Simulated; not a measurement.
```yaml
crystal:
  periodic: [false, false, false]
  atoms:
    - {symbol: Zn, position_ang: [0.000993, 0.005771, -0.556172]}
    - {symbol: C, position_ang: [-0.002425, -0.014564, 1.378177]}
    - {symbol: H, position_ang: [0.774930, 0.656348, 1.777108]}
    - {symbol: H, position_ang: [0.192489, -1.029933, 1.758420]}
    - {symbol: H, position_ang: [-0.976732, 0.317624, 1.770505]}
    - {symbol: C, position_ang: [0.004371, 0.026155, -2.482483]}
    - {symbol: N, position_ang: [0.006364, 0.038599, -3.645555]}
basis:
  gaussian: {orbitals: def2-SVPD}
total_charge: 1
magnetization: {spin_polarized: true, initial_magnetization: 1}
hamiltonian: {xc: {name: r2SCAN}}
scf: {omitted_lower_state_checks: [starts]}
output: {forces: true}
```

```sh
$ dft run in.yaml --threads 4 --pin off --events-out ev --progress --plain --max-ram 3916MiB
```

Shortened log:

```
Functional definition: r2SCAN
1084 factors; their error is unknown
mean field evaluation 1: about -51968.5518 eV, gradient 1.0e2 eV
mean field evaluation 2: about -51765.8530 eV, gradient 1.8e2 eV
mean field evaluation 4: about -52003.8792 eV, gradient 2.9e1 eV
mean field evaluation 8: about -52008.5963 eV, gradient 1.2e1 eV
mean field evaluation 16: about -52009.8246 eV, gradient 2.8e-1 eV
mean field evaluation 32: about -52009.7695 eV, gradient 4.1e-5 eV
mean field -52009.76946005 eV, -1911.3237741691 hartree, gradient 1.8e-5 eV, S^2 0.758294; 0 other end points of the search recorded, 0 dependent functions left out
reference -52009.76948894 eV, -1911.3237752305 hartree; 26, 25 occupied and 92, 93 virtual orbitals, 1084 factors
Total energy: -52009.76948894 eV, -1911.3237752305 hartree
Atom 0 at     0.000993     0.005771    -0.556172 Å, force     0.001763     0.010324    -0.979578 eV/Å
Atom 1 at    -0.002425    -0.014564     1.378177 Å, force    -0.005095    -0.030811     2.931337 eV/Å
Atom 2 at     0.774930     0.656348     1.777108 Å, force     0.301264     0.267580    -0.693508 eV/Å
Atom 3 at     0.192489    -1.029933     1.758420 Å, force     0.076581    -0.382542    -0.700822 eV/Å
Atom 4 at    -0.976732     0.317624     1.770505 Å, force    -0.374232     0.136912    -0.696138 eV/Å
Atom 5 at     0.004371     0.026155    -2.482483 Å, force    -0.000584    -0.003200     0.309835 eV/Å
Atom 6 at     0.006364     0.038599    -3.645555 Å, force     0.000303     0.001736    -0.171126 eV/Å
Dipole moment:    -0.001971    -0.011982     1.131654 e Å
Checks for a lower state left out: starts
```

It took 7 s on 4 threads of Intel Xeon on a shared host.

The dipole of an ion depends on the origin.
